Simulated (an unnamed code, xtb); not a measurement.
## CH2AlClF−: where a starting geometry ends

The starting geometry of this gas-phase singlet has its atoms placed at random.

```yaml
atoms:
  - { symbol: C, position_ang: [-0.0869, 1.3752, -0.8357] }
  - { symbol: Al, position_ang: [1.4294, -0.2962, -0.0994] }
  - { symbol: Cl, position_ang: [-0.2763, -0.0815, 1.0707] }
  - { symbol: F, position_ang: [-0.9468, -1.5573, -0.0240] }
  - { symbol: H, position_ang: [-1.2639, 0.3157, -0.2746] }
  - { symbol: H, position_ang: [-1.5986, -0.6935, 1.2541] }
```

Problem. One run relaxed it with r2SCAN-D4/def2-SVPD. What is a likely outcome?

Solution. It loosens into CHAlCl + FH, which stay close as a complex (formulas without charges). Distances that change by over a tenth: Cl3–H5 (1.72 → 2.40 Å). Contacts that open: Al2–Cl3 (2.08 → 3.23 Å), Cl3–H6 (1.47 → 2.01 Å). Contacts that close: C1–Al2 (2.37 → 1.88 Å), C1–Cl3 (2.41 → 1.86 Å), C1–H5 (1.68 → 1.10 Å), F4–H6 (1.67 → 0.96 Å).

The energy falls by 9.86 eV over 22 steps:

```csv
step,E − E(last) (eV)
1,9.860
3,4.100
6,1.135
8,0.682
10,0.438
13,0.132
15,0.021
17,0.002
20,0.000
22,0.000
```

Final geometry (Å):

```xyz
6

C     0.1026    0.8259   -0.3132
Al    1.9435    0.7266   -0.6899
Cl   -0.5322    0.1739    1.3034
F    -1.9874   -2.3460    0.7564
H    -0.7821    1.2212   -0.8378
H    -1.4876   -1.5391    0.8723
```

From the same start GFN2-xTB ends elsewhere, differing in C1–Cl3 (3.63 against 1.86 Å here), C1–H6 (1.11 against 3.09 Å here), Al2–Cl3 (2.17 against 3.23 Å here), Al2–F4 (1.72 against 5.19 Å here), F4–H6 (4.01 against 0.96 Å here).

From so rough a start the end depends on the optimiser's path, so another program may land elsewhere. The end wasn't checked by frequencies. Run with the unnamed code, 64 s on 2 threads of Intel(R) Xeon(R) Platinum 8259CL CPU @ 2.50GHz (Skylake/Cascade Lake), with other jobs on the host.
